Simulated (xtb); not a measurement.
Species: BF₂, SMILES `F[B-]F` (charge -1, multiplicity 1).

Problem. Give a relaxed geometry from xtb with GFN2-xTB.

Solution. Several could match; the one computed here: the end point of this relaxation (other conformers can exist; outside a Z-matrix the atoms follow the SMILES, hydrogens last).
Z-matrix (Å, degrees):
```
B
F 1 1.4657
F 1 1.4669 2 100.89
```
